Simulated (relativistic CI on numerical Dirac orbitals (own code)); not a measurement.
Slater and spin-orbit integrals, At XXVII

These numbers are calculated, not measured: Dirac-Coulomb-Breit CI, orbitals from a KLI potential per configuration, model QED (radiative potential, 1s self-energy scaled to tabulated hydrogen-like ionisation energies), unscaled Slater integrals (own radial code, finite nucleus).

Slater integrals F^k, G^k are unscaled and averaged over j, outside the closed core [Ar] 3d10; ζ comes from projecting the Hamiltonian with its Breit term on Σ l·s of the shell.

- 4s2 4p6 4d10 4f13: ζ(4f) = 15324 cm⁻¹; <r>(4f) = 0.391, <r^2>(4f) = 0.1774 (bohr units).
- 4s2 4p6 4d10 4f12 5s: F^2(4f,4f) = 266120, F^4(4f,4f) = 172250, F^6(4f,4f) = 125560, ζ(4f) = 15657, G^3(4f,5s) = 40144 cm⁻¹; <r>(4f) = 0.3877, <r^2>(4f) = 0.1744, <r>(5s) = 0.6966, <r^2>(5s) = 0.5404 (bohr units).
- 4s2 4p6 4d10 4f11 5s2: F^2(4f,4f) = 268950, F^4(4f,4f) = 174210, F^6(4f,4f) = 127030, ζ(4f) = 15994 cm⁻¹; <r>(4f) = 0.3844, <r^2>(4f) = 0.1712 (bohr units).

Averages of the first 10 configurations, taken without configuration mixing, which lowers the lowest level and can move excited configurations by several eV; other configurations of the list can lie among them:

| Configuration | Parity | States | Average energy above the lowest level (eV) |
| --- | --- | --- | --- |
| 4s2 4p6 4d10 4f13 | odd | 14 | 2.9 |
| 4s2 4p6 4d10 4f12 5s | even | 182 | 95.0 |
| 4s2 4p6 4d10 4f11 5s2 | odd | 364 | 197.6 |
| 4s2 4p6 4d10 4f12 5p | odd | 546 | 180.5 |
| 4s2 4p6 4d9 4f14 | even | 10 | 315.3 |
| 4s2 4p6 4d10 4f11 5s 5p | even | 4368 | 280.0 |
| 4s2 4p6 4d10 4f11 5p2 | odd | 5460 | 368.6 |
| 4s2 4p6 4d10 4f11 5s 5d | odd | 7280 | 390.4 |
| 4s2 4p6 4d10 4f12 5d | even | 910 | 288.0 |
| 4s2 4p5 4d10 4f14 | odd | 6 | 608.9 |

Cost: the run behind this took 2.8 s of wall time on one thread (processor not recorded).
